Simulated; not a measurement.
Question: Coulomb parameter of the 4f shell of the neodymium ion Nd+ in the model configuration [Xe] 4f2.5 5d1.5 6s1, as a second difference U = [E(n + 0.25) + E(n - 0.25) - 2 E(n)] / (0.25)^2 with all orbitals relaxed. "Bare": the charge of the atom changes with n. "Screened": the 5d shell takes up the change at fixed total charge, which measures U(4f,4f) + U(5d,5d) - 2 U(4f,5d). All-electron calculation, scalar-relativistic Kohn-Sham, PBE, spin-unpolarised, spherical densities, finite nucleus; Fermi nuclear charge, rms radius 4.9123 fm. Program: a radial shooting solver on a logarithmic mesh with Libxc functionals. Estimate both.

Answer: U(bare) = 15.342 eV, U(screened by 5d) = 5.077 eV, against the Slater integral F0(4f,4f) = 26.467 eV with frozen orbitals.

Cost: 5 timed runs behind this took 0.15 to 0.16 s of wall time each (median 0.16 s), on one thread (processor not recorded).
